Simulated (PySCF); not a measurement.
# NMR problem set

- GIAO PBE0/pcSseg-1 shieldings
- structure optimised with GFN2-xTB
- code: PySCF
- one averaged value for each set of equivalent atoms, no relativistic terms, gas phase, a single conformation

Scale: ¹H, ¹³C against TMS (reference shieldings calculated alike). Splittings of carbon signals by F and P are missing where no couplings were computed. Where no couplings were computed, multiplicities follow the n + 1 count of equivalent neighbours, and m marks all less simple cases (inequivalent or close neighbours, rings, F or P nearby). Shifts are as computed. Against solution values, carbons near 30 ppm lie about +3 ppm off and those near 130 ppm about +5 ppm. Of 1211 compounds with measured shifts, 218 miss one by over three times the rms of a fit or turn the order of signals round; such compounds aren't used in these exercises.

(1) C8H16N2. ¹H NMR (600 MHz, computed): δ 3.11 (m, 1H), 2.92 (m, 1H), 2.87 (s, 3H), 2.82 (m, 1H), 2.21 (m, 1H), 1.25 (d, 3H), 1.22 (d, 3H), 1.15 (d, 3H). ¹³C{¹H} NMR (computed): δ 160.2 (C), 63.9 (CH2), 49.2 (CH), 43.0 (CH3), 31.3 (CH), 26.4 (CH3), 26.1 (CH3), 20.1 (CH3). Identify the compound.

(2) C5H2FN. ¹H NMR (400 MHz, computed): δ 6.44 (m, 1H), 4.27 (m, 1H). ¹³C{¹H} NMR (computed): δ 168.4, 138.2, 121.2, 113.1, 56.2. What is it?

Results:

(1) SMILES CC(C)C1=NN(C)C[C@H]1C. The formula gives 2 degrees of unsaturation (1 ring in the answer). 8 carbon signals for 8 carbons: no two carbons are equivalent. Carbon types of the structure: 1 × C, 2 × CH, 1 × CH2, 4 × CH3, which accounts for all hydrogens. δC 160.2: C=N carbon. δC 63.9: sp3 CH2 bonded to N; pulled downfield by the heteroatom. δC 26.4, 26.1, 20.1: methyl carbon; saturated and bonded to C and H only. δH 3.11, 2.82: hydrogen on an sp3 CH2 bonded to N; its carbon carries N, which withdraws density.

The shifts were computed for this structure.

(2) `N#C/C=C1C=C/1F`. The formula gives 5 degrees of unsaturation (1 ring in the answer). 5 carbon signals for 5 carbons: no two carbons are equivalent. Carbon types of the structure: 3 × C, 2 × CH, which accounts for all hydrogens. δC 168.4, 138.2: fully substituted alkene carbon. δC 121.2: nitrile carbon; typical of a nitrile. δC 113.1, 56.2: alkene CH. δH 6.44, 4.27: hydrogen on an alkene CH; olefinic region.

The data come from this structure; uniqueness wasn't tested.

Of two timed runs behind this (PBE0/pcSseg-1 NMR shielding; inputs of 9 to 26 atoms), the shorter took 25 s of wall time and the longer 66 s, on one thread of AMD EPYC 7571 (where recorded). Some hosts were shared with other jobs.
